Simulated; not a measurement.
Species: Fm. Configuration: [Rn] 5f11.5 7s2 7p0.5 (fractional occupations, a model configuration).

All-electron calculation, scalar-relativistic Kohn-Sham, PBE, spin-polarised, spherical densities, finite nucleus; open shells are filled with parallel spins first (spin-orbit coupling, left out, can overturn this in heavy ions); Fermi nuclear charge, rms radius 5.89 fm (estimated from 0.836 A^(1/3) + 0.57 fm). Program: a radial shooting solver on a logarithmic mesh with Libxc functionals.

Energy parts (eV):
total: -944035.50
kinetic: 1153406.71
electron-nucleus: -2429429.77
Hartree: 346959.80
exchange-correlation: -14972.25

Orbitals (lengths in bohr, moments of r in powers of bohr; <r^-3> diverges for s and p1/2; r(90%) holds 90 % of the orbital's charge):
orbital  occ.  eigenvalue (eV)  <r^-3>  r(90%)       <r^4>
1s up       1        -142563.3       -  0.0225   1.239e-07
1s down     1        -142563.3       -  0.0225   1.239e-07
2s up       1        -27552.08       -  0.0790  0.00001623
2s down     1        -27552.06       -  0.0790  0.00001623
2p up       3        -22150.07   68330  0.0789  0.00001624
2p down     3        -22150.06   68330  0.0789  0.00001624
3s up       1        -7139.556       -   0.191   0.0005708
3s down     1        -7139.196       -   0.191   0.0005708
3p up       3        -5667.999   17130   0.204   0.0007308
3p down     3        -5667.615   17130   0.204   0.0007308
3d up       5        -4550.913    1750   0.193   0.0005719
3d down     5        -4550.608    1750   0.193   0.0005718
4s up       1        -1905.937       -   0.399     0.01106
4s down     1        -1905.710       -   0.399     0.01106
4p up       3        -1426.852    4707   0.439     0.01610
4p down     3        -1426.666    4707   0.439     0.01609
4d up       5        -1001.244   445.5   0.464     0.01977
4d down     5        -1001.033   445.4   0.464     0.01976
4f up       7        -570.8788   102.8   0.467     0.02008
4f down     7        -570.5379   102.8   0.467     0.02005
5s up       1        -440.4883       -   0.798      0.1801
5s down     1        -439.4251       -   0.798      0.1795
5p up       3        -286.9985    1214   0.913      0.3064
5p down     3        -285.6478    1217   0.912      0.3055
5d up       5        -141.3863   96.50    1.08      0.5891
5d down     5        -139.8330   96.80    1.08      0.5886
6s up       1         -63.8920       -    1.77       4.334
6s down     1         -62.5681       -    1.78       4.413
6p up       3         -28.3256   182.4    2.30       12.29
6p down     3         -27.4174   178.3    2.32       12.72
5f up       7          -9.3612   11.69    1.74       4.889
5f down   4.5          -7.8925   11.55    1.78       5.442
7s up       1          -5.3188       -    5.37       358.3
7s down     1          -5.0066       -    5.38       359.4
7p up     0.5          -1.5512   9.072    8.72        2483
7p down     0          -1.2211   9.270    8.56        2349

The highest occupied level is 7p up at -1.551 eV. Spin moment in Bohr magnetons: 3. Summed over all electrons, <r^2> = 100.3 bohr^2, which gives a Langevin (diamagnetic) susceptibility term of -79.5 x 10^-6 cm^3/mol.

Cost: the run behind this took 0.31 s of wall time on one thread (processor not recorded).
